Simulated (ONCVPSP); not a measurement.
## How hard is this Nd ONCV potential?

Nd (Z = 60), optimised norm-conserving Vanderbilt (ONCV), made with ONCVPSP 4.0.1 (PW91, scalar-relativistic). Core [Kr] 4d10, reference 4f4 5s2 5p6 6s1 (charge +1). Waves: 5s+6s: rc 2.25 bohr, ncon 4, nbas 8, qcut 4.2 1/bohr, 2 projectors; 5p: rc 2.05 bohr, ncon 3, nbas 6, qcut 6.9 1/bohr, 1 projector; d scattering state at 0.35 Ha: rc 2.15 bohr, ncon 4, nbas 7, qcut 4.2 1/bohr, 2 projectors, debl 1.6 Ha; 4f: rc 1.10 bohr, ncon 4, nbas 9, qcut 17.1 1/bohr, 2 projectors, debl 3.7 Ha. Local part: polynomial inside 1.05 bohr (lpopt 2, dvloc0 1 Ha). Core correction: Teter function, fcfact 3.25, rcfact 1.8.

In the d channel the program set the typed energies aside and used 0.050, 1.650 Ha.

Q: For each optimised wave give the share of its norm inside rc, the residual kinetic energy above qcut (Ha) and the cutoffs (Ha) for errors of 10, 1, 0.1 and 0.01 mHa per electron.

A:

```tsv
wave	norm inside rc	residual KE	10 mHa	1 mHa	0.1 mHa	0.01 mHa
5s	0.931	2.6e-04	4.9	7.5	18.9	35.2
6s	0.066	2.1e-04	2.6	7.1	10.1	35.8
5p	0.746	7.7e-07	10.3	14.8	18.1	20.6
d projector 1	0.119	1.8e-05	4.2	6.2	7.7	9.8
d projector 2	0.117	3.3e-04	6.1	8.0	9.8	16.7
4f	0.616	6.0e-06	94.8	110.6	123.3	136.4
f projector 2	0.061	9.6e-07	92.2	110.8	125.0	136.1
```

The occupied waves need 111 Ha and 123 Ha for 1 and 0.1 mHa. Note: no bound ghost flagged; GHOST(+) flagged for s at 27.1 eV. Tests left out (the all-electron energies of this program are off by 10 to 40 meV for near-neutral 4f atoms).

Time and hardware: the ONCVPSP run behind this took 5.4 s on one thread (processor not recorded).
